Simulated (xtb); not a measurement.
C2H7N2, doublet, at a GFN2-xTB geometry, atoms displaced at random by about 0.06 Å a coordinate; GFN2-xTB in xtb.

Starting point, a job that works:

Here is a job for xtb.
```
$ xtb mol.xyz --gfn 2 --chrg 0 --uhf 1 --opt --json

# file mol.xyz
11

N      1.60757005    -0.23204399     0.09323947
C      0.63516533     0.60936952    -0.31916665
C     -0.73000904     0.17940736    -0.60030674
N     -1.44762558    -0.49767701     0.63282049
H      1.39767172    -1.07796775     0.30450233
H      2.24697662     0.09418324     0.82696086
H      0.79382779     1.72345298    -0.08876466
H     -1.27971693     0.96246019    -1.06225146
H     -0.71846931    -0.62896844    -1.38215519
H     -1.51044185     0.23441430     1.34545314
H     -2.18447721    -0.77699905     0.33869975
```

It converges to -13.59378 Eh.

Edit:
```diff
-$ xtb mol.xyz --gfn 2 --chrg 0 --uhf 1 --opt --json
+$ xtb mol.xyz --gfn 3 --chrg 0 --uhf 1 --opt --json
```

### Question
What does the program do after this edit?

### Answer
--gfn 3 names no method. The program accepts it and gives the same energy as the correct input, -13.59378 Eh, so here the slip does no harm.

Edit:
```diff
-$ xtb mol.xyz --gfn 2 --chrg 0 --uhf 1 --opt --json
+$ xtb mol.xyz --gfn 2 --chrg 0 --uhf 1 --opt --charge=0 --json
```

### Question
What does the program do after this edit?

### Answer
An option is misspelt. The program ignores the option; the run is otherwise unchanged.

Edit:
```diff
-$ xtb mol.xyz --gfn 2 --chrg 0 --uhf 1 --opt --json
+$ xtb mol.xyz --gfn 2 --chrg 0 --uhf 1 --opt --alpb benezne --json
```

### Question
Predict the outcome of the edited job.

### Answer
The solvent name is misspelt. The program stops before any SCF cycle: `-1- solv_model_loadInternalParam: solvent: 'benezne' is not parametrized`.
